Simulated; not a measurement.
Isolated molecules relaxed with PBE0-D4/def2-TZVP; ΔE leaves out vibrations. CBS: MP2 limit from def2 TZ/QZ plus the TZ coupled-cluster correction, frozen cores. This one scheme is used for every species. Functionals use def2-TZVPP. Each species was taken in one conformer, which may not be the lowest.

Reaction (ligand exchange at the Si–C bond): `C[SiH](S)O[SiH3]` + HCl → `[SiH3]O[SiH](S)Cl` + CH₄

```csv
species,PBE0-D4 energy (Eh)
`C[SiH](S)O[SiH3]`,-1095.02547
HCl,-460.66564
`[SiH3]O[SiH](S)Cl`,-1515.25297
CH₄,-40.47612
```

(1) Work out ΔE.

Largest T1 diagnostic among the species: 0.011.

## Answers

(1) ΔE = (-1515.25297) + (-40.47612) − (-1095.02547) − (-460.66564) = -0.03798 Eh = -23.8 kcal/mol. CCSD(T)/CBS gives -24.0 kcal/mol.

In def2-TZVPP, CCSD(T) changes the Hartree–Fock value by +2.9 kcal/mol (the triples alone add +0.1 kcal/mol) and MP2 changes it by +1.6 kcal/mol.

Wall times of runs on species here: PBE0-D4/def2-TZVP relaxation (4 runs), 0.65 s to 6.5 min each. They ran on 2 to 4 threads of Arm Neoverse V1 (where recorded). Some shared hosts; development build.
